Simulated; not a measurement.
Coupled-cluster run, C2H7FOSSi, SMILES `CO[SiH](F)SC`.

```yaml
crystal:
  periodic: [false, false, false]
  atoms:
    - {symbol: C, position_ang: [0.236497, 2.018119, -1.534238]}
    - {symbol: O, position_ang: [1.008784, 1.518400, -0.463168]}
    - {symbol: Si, position_ang: [0.550377, 0.374725, 0.588963]}
    - {symbol: F, position_ang: [1.760810, 0.216181, 1.606388]}
    - {symbol: S, position_ang: [0.145062, -1.415134, -0.449908]}
    - {symbol: C, position_ang: [-0.669604, -2.338364, 0.888939]}
    - {symbol: H, position_ang: [-0.051989, 1.219568, -2.224040]}
    - {symbol: H, position_ang: [-0.669227, 2.514936, -1.171762]}
    - {symbol: H, position_ang: [0.843044, 2.747273, -2.072118]}
    - {symbol: H, position_ang: [-0.628828, 0.755131, 1.403116]}
    - {symbol: H, position_ang: [0.065130, -2.727720, 1.591683]}
    - {symbol: H, position_ang: [-1.393129, -1.713616, 1.413146]}
    - {symbol: H, position_ang: [-1.196926, -3.169489, 0.423000]}
basis:
  gaussian: {orbitals: def2-TZVPP}
correlation: {method: ccsd_t}
```

```sh
$ dft run in.yaml --threads 2 --pin off --events-out ev --progress --plain --max-ram 32768MiB --backend cuda --devices 0, --max-vram 18GiB
```

Log, shortened:

```
Functional definition: HF
1808 factors; integrals over basis functions are off by at most 8.7e-4 eV
mean field evaluation 1: about -25597.5600 eV, gradient 4.3e1 eV
mean field evaluation 2: about -25597.9280 eV, gradient 4.4e1 eV
mean field evaluation 4: about -25601.7949 eV, gradient 4.3e0 eV
mean field evaluation 8: about -25601.8686 eV, gradient 3.4e-1 eV
mean field -25601.86906185 eV, -940.8513344530 hartree, gradient 7.4e-6 eV, S^2 0.000000; 0 other end points of the search recorded, 0 dependent functions left out
14 core orbitals not correlated: weight in the atoms' cores, before any rotation towards them, 1.000 or more for the frozen orbitals, at most 0.000 for the correlated occupied ones
reference -25601.86906185 eV, -940.8513344530 hartree; 19, 19 occupied and 273, 273 virtual orbitals, 1808 factors
second order -30.70626277 eV of doubles, -0.00000000 eV of singles
cycle   1  -31.22108641 eV  change   -5.1e-1 eV  update   1.2e-1
cycle   2  -31.92455753 eV  change   -7.0e-1 eV  update   3.3e-2
cycle   3  -32.08283675 eV  change   -1.6e-1 eV  update   1.7e-2
cycle   4  -32.06997969 eV  change    1.3e-2 eV  update   3.5e-3
cycle   5  -32.06803758 eV  change    1.9e-3 eV  update   1.6e-3
cycle   6  -32.06882553 eV  change   -7.9e-4 eV  update   4.7e-4
cycle   7  -32.06860083 eV  change    2.2e-4 eV  update   1.8e-4
cycle   8  -32.06849205 eV  change    1.1e-4 eV  update   5.5e-5
cycle   9  -32.06850848 eV  change   -1.6e-5 eV  update   2.2e-5
perturbative correction -1.19908012 eV, -0.0440653815 hartree
Total energy: -25635.13665045 eV, -942.0738957842 hartree
```

It took 19 s on 2 threads of an AMD EPYC 7R13 on a shared host and a share of an NVIDIA H100 80 GB, with 0.83 GiB of host memory at the peak.

Correlation energy per correlated electron: -0.875 eV. T1 diagnostic: 0.0113.
